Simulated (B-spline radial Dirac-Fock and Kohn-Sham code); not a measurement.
Characteristic X-ray lines: Lr

System: neutral lawrencium, [Rn] 5f14 6d1 7s2 (not the ground configuration).

Model: Dirac-Fock ΔSCF + Breit + QED. Program: a radial atomic solver. A line energy is the difference of two single-hole energies; the list is a selection of electric-dipole transitions between resolved j subshells. Electron correlation is not included.

```csv
line,energy (keV),wavelength (Å)
K-N3,151.431,0.081875
K-N2,150.984,0.082117
K-M3,147.087,0.084293
K-M2,145.476,0.085227
K-L3,130.599,0.094935
K-L2,123.854,0.10010
L1-O3,29.779,0.41635
L2-O4,28.923,0.42867
L1-N3,28.566,0.43403
L1-N2,28.119,0.44092
L2-N4,27.908,0.44427
L2-N1,26.918,0.46061
L1-M3,24.222,0.51187
L2-M4,23.924,0.51823
L1-M2,22.611,0.54835
L3-O5,22.196,0.55860
L3-O1,21.838,0.56775
L3-N5,21.241,0.58371
L2-M1,21.168,0.58571
L3-N4,21.163,0.58586
L3-N1,20.173,0.61461
L3-M5,17.478,0.70936
L3-M4,17.179,0.72170
L3-M1,14.423,0.85962
M3-N5,4.7531,2.6085
M4-N6,4.4982,2.7563
M5-N7,4.2207,2.9375
M5-N6,4.1993,2.9525
M5-N3,3.3534,3.6972
M4-N2,3.2056,3.8677
```

Values without a named source are computed, but for edge energies of neutral atoms, which are taken from tables.
